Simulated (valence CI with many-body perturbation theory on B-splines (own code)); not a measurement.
The numbers below are computed, except where a source is named.
# Sensitivity of CI+MBPT for Lr XC

Method: configuration interaction combined with many-body perturbation theory (CI+MBPT): four valence electrons over a frozen Dirac-Fock core [Ne], a basis of 6 s, 6 p, 5 d, 3 f, 1 g functions for each j, with the one-electron correlation potential Σ1, the two-electron term Σ2, the three-electron term Σ3, Breit, model QED; selected CI, second order for the rest, scaled by the run's own slope (own B-spline code, finite nucleus).

The last digits are not significant, and no measured levels were compared; by estimate large intervals hold to a few tenths of a per cent, small ones and those within an open d or f shell to about a per cent.

The reference run has the lowest level (3s^2 3p1/2^2) J=0 and an ionisation energy of 15349.3 eV. Its largest variational space holds 9999 state functions.

Levels are named by their leading jj configuration (3d3/2^4 stands for four electrons in 3d with j = 3/2), which in mixed levels can hold well under half, so a name can repeat and another be missing.

Changed runs:
A. size limit of the variational space 10000 → 6000
B. screening of Σ1 on → off
C. shift of the energy in Σ1 (hartree) 0 → 48.05
D. scale of Σ2 1 → -1 (bad on purpose)

Excitation energies of the reference run in × 10³ cm⁻¹, and shifts in cm⁻¹:

```csv
Level,Reference,A,B,C,D
(3s^2 3p1/2 3p3/2) J=1,15049,+0.1,+31,+207,-6036
(3s^2 3p1/2 3p3/2) J=2,15149,-0.1,+31,+206,-5471
(3s 3p1/2^2 3p3/2) J=2,17450,-0.5,+13,+81,-3478
(3s 3p1/2^2 3p3/2) J=1,17708,+0.2,+20,+100,-301
(3s^2 3p1/2 3d3/2) J=2,17753,-0.8,+37,+146,-1081
(3s^2 3p1/2 3d3/2) J=1,18421,+0.3,+29,+127,+13527
(3s 3p1/2^2 3d3/2) J=1,20217,0,+18,+20,+2698
(3s 3p1/2^2 3d3/2) J=2,20316,-0.9,+18,+20,+3272
(3s^2 3p1/2 3d5/2) J=2,21006,-0.9,+65,+231,+3926
(3s^2 3p1/2 3d5/2) J=3,21039,0,+66,+232,+2236
(3s 3p1/2^2 3d5/2) J=3,23414,+0.2,+46,+104,+6530
(3s 3p1/2^2 3d5/2) J=2,23599,-1.2,+46,+104,+6863
Ionisation energy (eV),15349.3,0,+0.0099,+0.082,-1.0
```

Cost: 5 timed runs behind this took 5.8 to 7.1 s of wall time each (median 6.4 s), on one thread of AMD EPYC 9R45 (Zen 5). The hosts were shared with other jobs.
